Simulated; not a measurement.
Consider the formal exchange of groups at the Al–Ge bond: `[CH3][GeH2][AlH][C]#N` + `O=CO` → `N#[C][AlH][OH]` + `[CH3][GeH2][CH]=O`.

Isolated molecules relaxed with PBE0-D4/def2-TZVP; ΔE leaves out vibrations. CCSD(T)/CBS is the MP2 limit (def2-TZVPP, def2-QZVPP) plus CCSD(T) − MP2 in def2-TZVPP, frozen cores. This one scheme is used for every species. Functionals use def2-TZVPP. B3LYP here is the variant with VWN-RPA as its local correlation; programs differ in this. For Ge outer-core shells are correlated without core-valence functions, which leaves a few kJ/mol of doubt a bond. Scalar relativity is left out up to krypton. Each species was taken in one conformer, which may not be the lowest.

`[CH3][GeH2][AlH][C]#N`:

Cartesian coordinates in Å:
```
C 1.160 0.919 0.989
Ge 0.724 -0.882 0.351
Al -1.213 -0.916 -1.181
C -2.227 0.739 -1.304
N -2.785 1.750 -1.330
H 0.298 1.360 1.491
H 1.437 1.560 0.152
H 1.994 0.874 1.690
H 0.411 -1.795 1.559
H 1.953 -1.503 -0.347
H -1.752 -2.104 -2.070
```

`O=CO`:

Z-matrix (Å, degrees):
```
C
O 1 1.194
O 1 1.335 2 125.1
H 1 1.099 2 125.1 3 -180.0
H 3 0.969 1 107.3 2 0.0
```

`N#[C][AlH][OH]`:

```xyz
6

N     1.271   -2.423    0.535
C     0.832   -1.383    0.294
Al    0.183    0.385   -0.124
O    -1.485    0.547    0.002
H     1.175    1.527   -0.540
H    -1.977    1.348   -0.167
```

`[CH3][GeH2][CH]=O`:

Cartesian coordinates in Å:
```
C 0.597 1.273 0.515
Ge -0.297 0.062 -0.715
C -0.433 -1.737 0.162
O -0.007 -1.937 1.267
H 0.693 2.266 0.077
H 0.025 1.345 1.441
H 1.590 0.890 0.753
H -1.727 0.524 -1.063
H 0.479 -0.116 -2.036
H -0.920 -2.570 -0.401
```

| species | B3LYP energy (Eh) |
| --- | --- |
| `[CH3][GeH2][AlH][C]#N` | -2454.14006 |
| `O=CO` | -189.85046 |
| `N#[C][AlH][OH]` | -411.86999 |
| `[CH3][GeH2][CH]=O` | -2232.14118 |

Question: Work out ΔE.

Answer: ΔE = (-411.86999) + (-2232.14118) − (-2454.14006) − (-189.85046) = -0.02065 Eh = -13.0 kcal/mol. CCSD(T)/CBS gives -14.5 kcal/mol.

Largest T1 diagnostic among the species: 0.016.

Wall times of runs on species here (5 to 11 atoms): PBE0-D4/def2-TZVPP single point (4 runs), 1.6 to 3.7 s each on 2 to 4 threads; MP2/def2-QZVPP single point (3 runs), 21 to 32 s each on 2 to 4 threads; PBE0-D4/def2-TZVP relaxation (4 runs), 11 to 69 s each on 2 to 4 threads; CCSD(T)/def2-TZVPP single point (4 runs), 11 s to 2.4 min each on 2 to 4 threads; PBE0-D4/def2-TZVP vibrational analysis (3 runs), 51 s to 2.4 min each on 2 to 4 threads; CCSD(T)/def2-QZVPP single point, 8 min on 2 threads. They ran on various AMD EPYC, Arm Neoverse and Intel Xeon processors. The hosts were shared, so the times are rough. The program was a development build.
